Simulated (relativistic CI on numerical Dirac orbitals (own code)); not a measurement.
Method of calculation: Dirac-Coulomb-Breit CI, orbitals from a KLI potential per configuration, QED by a radiative potential, unscaled Slater integrals (own radial code, finite nucleus).

The strongest absorption lines from the ground level of an ion, among the configurations computed and to levels below about 43.4 eV (vacuum wavelength in nm, gf): 32.408 (1.1), 32.474 (0.81), 33.083 (0.81), 33.220 (1.4), 33.357 (0.85), 60.308 (0.49), 65.277 (1.2), 69.912 (0.38).

(1) Which ion is it?
A. Db2+
B. Nh10+
C. Mt4+
D. Mt6+

Results:

(1) D. Mt6+ has 103 electrons and the ground level 6p⁶6d³ ⁴F3/2; the strongest line goes to 6p⁶6d7s7p ²F°5/2. The pattern of lines fixes the number of electrons, and along that sequence the line energies rise steadily with the charge (about as its square where n changes within one kind of shell, about linearly where n is kept but much faster in heavy ions where fine structure, which grows about as Z⁴, sets the gap, and irregularly where shells cross), which fixes Z. Configurations outside the model, such as inner-shell arrays, can give stronger lines. At this charge configurations can still be misplaced by up to about 7 % of their energy. Terms inside the open d or f shell come out 10 to 20 % too wide with unscaled integrals. Levels and lines within the n = 5 or 6 shells can be off by up to 10 % or somewhat more, and those that change n by about 2 %, since core polarisation is missing.

LS names give the leading component of a level, which can be under half, so a name can repeat, a term be missing and a line seem to break the LS rules.

Time and hardware: the calculation behind this took 9.9 s of wall time on one thread of Intel Xeon Platinum 8259CL (Skylake/Cascade Lake). The host was shared with other jobs.
